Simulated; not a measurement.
Series: Si29H36 with surface Si-H replaced by Si-CH3. All species are isolated molecules in the gas phase. Each species was relaxed from one start; no search for lower structures was made at this level. All members: neutral, multiplicity 1. Level: PBE0-D3(BJ)/def2-SVP // PBE-D3(BJ)/def2-SVP.  Orbital energies are measured against the vacuum level.

```json
[
 {"species": "Si29H36 nanodot", "k (number of CH3 groups)": "0", "LUMO (eV)": "-1.82"},
 {"species": "Si29H35(CH3)1 nanodot, groups spread as far apart as possible", "k (number of CH3 groups)": "1", "LUMO (eV)": "-1.78"},
 {"species": "Si29H34(CH3)2 nanodot, groups spread as far apart as possible", "k (number of CH3 groups)": "2", "LUMO (eV)": "-1.75"},
 {"species": "Si29H32(CH3)4 nanodot, groups spread as far apart as possible", "k (number of CH3 groups)": "4", "LUMO (eV)": "withheld"},
 {"species": "Si29H30(CH3)6 nanodot, groups spread as far apart as possible", "k (number of CH3 groups)": "6", "LUMO (eV)": "-1.61"},
 {"species": "Si29H27(CH3)9 nanodot, groups spread as far apart as possible", "k (number of CH3 groups)": "9", "LUMO (eV)": "-1.53"},
 {"species": "Si29H24(CH3)12 nanodot, groups spread as far apart as possible", "k (number of CH3 groups)": "12", "LUMO (eV)": "-1.47"}
]
```

Problem. Fit LUMO = a + b·x to the 6 complete rows by least squares, with x = k, the number of CH3 groups. Give a, b and the rms residual, and predict the withheld value.

Solution. Means of the 6 rows: x̄ = 5, ȳ = -1.66 eV. Σ(x − x̄)² = 116 and Σ(x − x̄)(y − ȳ) = 3.45, so b = 0.030 and a = ȳ − b·x̄ = -1.810 eV. The rms residual is 0.013 eV. At x = 4 the line gives -1.69 eV. The run for Si29H32(CH3)4 nanodot, groups spread as far apart as possible gave -1.68 eV, so the line is off by 0.01 eV, within twice the rms residual.

Codes: unnamed code.
